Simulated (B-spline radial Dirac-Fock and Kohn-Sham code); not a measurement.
Model: multi-electron Dirac-Fock with separately optimised hole states, Breit and Lamb-shift corrections added in first order. Program: a radial B-spline solver. No correlation.

Question: Identify the element and charge state from the binding energies below (tabulated ground configuration; the least bound level is included).

| level | binding energy (eV) |
| --- | --- |
| 2s | 25107.7 |
| 3d5/2 | 4581.5 |
| 4p1/2 | 2063.9 |
| 4d5/2 | 1421.9 |
| 4f5/2 | 1041.0 |
| 5p1/2 | 826.2 |
| 5d | 617.2 |

Answer: Cm²³⁺: Z = 96 with 73 electrons, [Xe] 4f14 5d5.

Question: Identify the element and charge state from the binding energies below (tabulated ground configuration; the least bound level is included).

```
level  binding energy (eV)
3p1/2                461.8
3p3/2                441.8
3d5/2                265.2
   4s                86.20
4p1/2                55.01
   4d                10.21
   5s                 6.39
```

Answer: Tc: Z = 43 with 43 electrons, [Kr] 4d5 5s2.

Values without a named source are computed, but for edge energies of neutral atoms, which are taken from tables.
